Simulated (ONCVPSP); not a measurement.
Building the ONCV potential for Am (LDA (Perdew-Zunger), scalar-relativistic).

```
Element                 : Am (Z = 95)
Generator               : ONCVPSP 4.0.1
Type                    : optimised norm-conserving Vanderbilt (ONCV)
Functional              : LDA (Perdew-Zunger)
Relativity              : scalar-relativistic
Frozen core             : [Xe] 4f14
Valence charge          : 27
Reference configuration : 5d10 5f6.5 6s2 6p6 6d0.5 7s2
Partial waves           : 6s+7s: rc 2.30 bohr, ncon 4, nbas 7, qcut 5.2 1/bohr, 2 projectors; 6p: rc 2.35 bohr, ncon 4, nbas 7, qcut 4.6 1/bohr, 2 projectors, debl 3.8 Ha; 5d+6d: rc 1.15 bohr, ncon 3, nbas 8, qcut 13.3 1/bohr, 2 projectors; 5f: rc 1.10 bohr, ncon 5, nbas 8, qcut 9.6 1/bohr, 2 projectors, debl 2.6 Ha
Local potential         : polynomial inside 0.80 bohr (lpopt 3, dvloc0 1 Ha)
Core correction         : none
```

Poles of the logarithmic derivatives, all-electron (AE) and pseudo (PS). s: poles at -1.8, 3.3 (AE) and -1.8, 2.9, 4.4 (PS) Ha. p: poles at -0.5, 4.5 (AE) and -0.5, 4.5 (PS) Ha. d: poles at -2.5 (AE) and -2.5 (PS) Ha. f: poles at 4.0 (AE) and 4.0 (PS) Ha. Test radii: s 2.34, p 2.38, d 1.17, f 1.11 bohr.

- Cutoffs needed: 182 Ha and 213 Ha (the cutoffs (Ha) at which the residual kinetic energy of the hardest occupied pseudo-wave falls to 1 and 0.1 mHa per electron)
- Ghost test: ghosts flagged at negative energy: s at -430.1 eV, p at -162.8 eV; GHOST(+) flags only above 600 eV; a true bound ghost makes a file unfit for plane-wave use
- Largest excitation error: -23 meV (all-electron minus pseudo) for 5d10 5f7 6s2 6p6 6d0 7s0, out of 4 test configurations

Cost: the ONCVPSP run behind this took 10 s (wall time) on one thread (processor not recorded).
